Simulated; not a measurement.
Reaction (ligand exchange at a Ge–C bond): `F[CH2][GeH3]` + `O=C[SeH]` → `O=C[Se][GeH3]` + fluoromethane

Gas-phase electronic energies from the program, PBE0-D4/def2-TZVP geometries. CBS: MP2 limit from def2 TZ/QZ plus the TZ coupled-cluster correction, frozen cores. This one scheme is used for every species. DFT in def2-TZVPP. B3LYP here is the variant with VWN-RPA as its local correlation; programs differ in this. For Ge, Se outer-core shells are correlated without core-valence functions, which leaves a few kJ/mol of doubt a bond. Scalar relativity is left out up to krypton. One conformer a species, not always the lowest.

```
             level  ΔE (kJ/mol)  difference from CCSD(T)/CBS
            PBE-D4        -94.1                          5.2
          B3LYP-D4        -97.6                          1.7
           ωB97X-V        -94.7                          4.6
           ωB97M-V        -95.6                          3.7
            B2PLYP        -97.0                          2.3
            r2SCAN        -96.0                          3.3
             B3LYP        -92.3                          7.0
     HF/def2-TZVPP       -102.0                         -2.7
SCS-MP2/def2-TZVPP       -100.3                         -1.0
CCSD(T)/def2-TZVPP        -96.8                          2.5
     HF/def2-QZVPP       -101.5                         -2.2
    MP2/def2-QZVPP       -104.9                         -5.6
SCS-MP2/def2-QZVPP       -101.1                         -1.8
      HF/CBS(def2)       -101.5                         -2.2
     MP2/CBS(def2)       -106.1                         -6.8
    CCSD/CBS(def2)        -98.2                          1.1
       CCSD(T)/CBS        -99.3                            0
```

Largest T1 diagnostic among the species: 0.015.

From PBE to PBE0 (25 % exact exchange), in def2-TZVPP and without D4, ΔE moves by −4.9 kJ/mol. The D4 term adds −5.3 kJ/mol with B3LYP and −2.8 kJ/mol with PBE0; it sums over pairs of atoms, weighted by their polarisabilities, and B3LYP, whose exchange is more repulsive, gets the larger term.

CCSD(T)/CBS has its own doubt, a few kJ/mol and more with outer-core shells, so smaller differences from it don't rank the levels.

Wall times of runs on species here (5 to 8 atoms): PBE-D4/def2-TZVPP single point (4 runs), 0.7 to 2.8 s each on 2 to 4 threads; B3LYP-D4/def2-TZVPP single point (4 runs), 0.8 to 4.8 s each on 2 to 4 threads; B97M-V/def2-TZVPP single point (3 runs), 2.6 to 10 s each on 2 threads; CCSD(T)/def2-QZVPP single point, 16 s on 2 threads; PBE0-D4/def2-TZVP relaxation (4 runs), 4.2 to 31 s each on 2 to 4 threads; PBE0-D4/def2-TZVP vibrational analysis (3 runs), 7.5 to 85 s each on 2 threads. They ran on various Arm Neoverse processors (where recorded). Some hosts were shared, so the times are rough. The program was a development build.
